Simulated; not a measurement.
Reactions of C9H10O, SMILES `C=COCc1ccccc1`.

Calculated with an electronic-structure code (gas phase, PBE0-D4/def2-TZVP geometries, no zero-point term in ΔE). CBS: MP2 limit from def2 TZ/QZ plus the TZ coupled-cluster correction, frozen cores. This one scheme is used for every species. For Ga outer-core shells are correlated without core-valence functions, which leaves a few kJ/mol of doubt a bond. Scalar relativity is left out up to krypton. Each species was taken in one conformer, which may not be the lowest.

(1) Order these by ΔE at CCSD(T)/CBS, lowest first. (Estimate.)
A. `C=COCc1ccccc1` + CH₃SH → `SCc1ccccc1` + `C=COC`
B. `C=COCc1ccccc1` + CH₃OH → `C=COCOC` + benzene
C. `C=COCc1ccccc1` + `[F][GaH2]` → `C=[CH][GaH][F]` + `OCc1ccccc1`

Largest T1 diagnostic: 0.014, for `[F][GaH2]`.

Results:

(1) C (-62.3 kJ/mol), A (-9.5 kJ/mol), B (+6.4 kJ/mol).

Wall times of runs on species here: PBE0-D4/def2-TZVP vibrational analysis (7 runs), 7.5 s to 9 min each. They ran on 2 to 4 threads of AMD EPYC 7R13 or Intel Xeon 6975P-C (where recorded), plus one NVIDIA H100 GPU for 2 of the runs. Some shared hosts and GPUs; development build.
